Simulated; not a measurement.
C$_{2}$H$_{7}$NSSi, SMILES `C=NCS[SiH3]`. The species carries charge 0 and has multiplicity 1.

Cartesian coordinates in Å:
```
C -1.947 0.789 0.348
N -0.729 0.690 0.046
C 0.219 0.475 1.099
S 1.058 -1.128 0.867
Si 1.330 -1.039 -1.253
H -2.679 0.939 -0.443
H -2.315 0.727 1.380
H 0.973 1.263 1.055
H -0.227 0.453 2.102
H 2.311 -2.125 -1.516
H 0.099 -1.314 -2.031
H 1.907 0.269 -1.653
```

Problem. What are the harmonic wavenumbers in cm⁻¹ at PBE0-D4/def2-TZVP (finite differences of forces, unscaled)? (Estimate.)

Solution. The program gave: 49, 110, 148, 231, 348, 448, 508, 614, 632, 661, 816, 909, 934, 946, 963, 1020, 1074, 1188, 1250, 1294, 1473, 1493, 1759, 2224, 2233, 2244, 3013, 3025, 3104, 3166.

Problem. Is this a minimum?

Solution. Yes, all 30 modes are real.

Problem. Give the ideal-gas thermochemistry at 298.15 K and 1 bar (rigid rotor, harmonic oscillator; point group C1, symmetry number 1).

Solution. Zero-point energy 226.6 kJ/mol; H(298) − E = 247.9 kJ/mol; entropy 354.4 J/(mol·K), of which translation 166.9, rotation 114.4, vibration 73.0; G(298) − E = 142.3 kJ/mol. Modes under 100 cm⁻¹ are hindered rotations or soft bends, so the harmonic entropy is rough.

Problem. And at 400, 500, 600, 800 and 1000 K?

Solution. 
```json
{"T (K)": "400", "H − E (kJ/mol)": "260.5", "S (J/mol/K)": "390.5", "G − E (kJ/mol)": "104.3"}
{"T (K)": "500", "H − E (kJ/mol)": "275.1", "S (J/mol/K)": "423.1", "G − E (kJ/mol)": "63.6"}
{"T (K)": "600", "H − E (kJ/mol)": "291.7", "S (J/mol/K)": "453.1", "G − E (kJ/mol)": "19.8"}
{"T (K)": "800", "H − E (kJ/mol)": "329.2", "S (J/mol/K)": "506.9", "G − E (kJ/mol)": "-76.3"}
{"T (K)": "1000", "H − E (kJ/mol)": "371.1", "S (J/mol/K)": "553.6", "G − E (kJ/mol)": "-182.5"}
```

Wall-clock times of runs on this molecule (12 atoms): PBE0-D4/def2-TZVP relaxation, 69 s; PBE0-D4/def2-TZVP vibrational analysis, 3.5 min. They ran on 4 threads of Intel Xeon Platinum 8259CL (where recorded). Some hosts were shared, so the times are rough. The program was a development build.
